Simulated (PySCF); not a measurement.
Method: PySCF with PBE0-D3(BJ)/def2-TZVP // PBE0-D3(BJ)/def2-SVP. All species are isolated molecules in the gas phase. Excitations are Tamm–Dancoff values on a coarser integration grid. The basis has no diffuse functions, so Rydberg states are missing or too high.

Reference species (SMILES): `[SiH3]c1c(Cl)ccc2ccsc12` (neutral, multiplicity 1).

```json
{
 "HOMO": "-6.52 eV",
 "dipole_moment": "2.34 D",
 "brightest of the four lowest singlets (TDA)": "5.47 eV"
}
```

Changed species: `c12sccc2cc(cc1[SiH3])Cl`.

### Question
What does the change do to the HOMO, dipole moment and brightest of the four lowest singlets (TDA)?

### Answer
the HOMO falls by 0.12 eV, to -6.64 eV; the dipole moment falls by 0.57 D, to 1.77 D; the brightest of the four lowest singlets (TDA) increases by 0.18 eV, to 5.65 eV.
